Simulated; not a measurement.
Reactions of C₂H₈BNO, SMILES `CBNCO`.

Calculated with an electronic-structure code (gas phase, PBE0-D4/def2-TZVP geometries, no zero-point term in ΔE). CCSD(T)/CBS is the MP2 limit (def2-TZVPP, def2-QZVPP) plus CCSD(T) − MP2 in def2-TZVPP, frozen cores. This one scheme is used for every species. Triplets are unrestricted, without spin–orbit coupling. Each species was taken in one conformer, which may not be the lowest.

(1) Order these by ΔE at CCSD(T)/CBS, lowest first. (Estimate.)
A. `CBNCO` → `BNC(C)O`
B. `CBNCO` + H–F → `OCNBF` + CH₄
C. `CBNCO` + H₂O → `OBNCO` + CH₄
D. `CBNCO` → `[CH2]` (triplet) + `BNCO`
E. `CBNCO` + `O=CO` → `O=COCO` + `CBN`

Largest T1 diagnostic: 0.016, for `O=CO`.

## Answers

(1) B (-122.8 kJ/mol), C (-106.5 kJ/mol), E (+0.7 kJ/mol), A (+24.7 kJ/mol), D (+480.0 kJ/mol).

Wall times of runs on species here: PBE0-D4/def2-TZVP vibrational analysis (8 runs), 0.8 s to 4.2 min each. They ran on 2 threads of various AMD EPYC, Arm Neoverse and Intel Xeon processors (where recorded). Some shared hosts; development build.
